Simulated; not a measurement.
The numbers below are computed, except where a source is named.
Species: Bk73+. Configuration: [Ar] 3d6. Code: a radial shooting solver on a logarithmic mesh with Libxc functionals. Model: Dirac Kohn-Sham, PBE, spin-unpolarised, spherical densities, finite nucleus; open shells fill j = l - 1/2 first; Fermi nuclear charge, rms radius 5.82 fm (estimated from 0.836 A^(1/3) + 0.57 fm).

Unscreened Slater integrals over Kohn-Sham orbitals (cm^-1). Large and small components are both included.

F0(3d5/2,3d5/2): 1597500
F2(3d5/2,3d5/2): 827320
F4(3d5/2,3d5/2): 535570
F0(3d5/2,3d3/2): 1629800
F2(3d5/2,3d3/2): 836370
G2(3d5/2,3d3/2): 806600
G4(3d5/2,3d3/2): 521700
F0(3d5/2,3p3/2): 1479900
F2(3d5/2,3p3/2): 703710
G1(3d5/2,3p3/2): 727610
G3(3d5/2,3p3/2): 492240
F0(3d5/2,3p1/2): 1590800
G3(3d5/2,3p1/2): 572550
F0(3d3/2,3d3/2): 1665100
F2(3d3/2,3d3/2): 848960
F0(3d3/2,3p3/2): 1505400
F2(3d3/2,3p3/2): 698990
G1(3d3/2,3p3/2): 701900
G3(3d3/2,3p3/2): 474430
F0(3d3/2,3p1/2): 1623600
G1(3d3/2,3p1/2): 894650
F0(3p3/2,3p3/2): 1414000
F2(3p3/2,3p3/2): 697170
F0(3p3/2,3p1/2): 1502900
G2(3p3/2,3p1/2): 680340
F0(3p1/2,3p1/2): 1620700

Timing: the calculation behind this took 0.07 s (wall time) on one thread (processor not recorded).
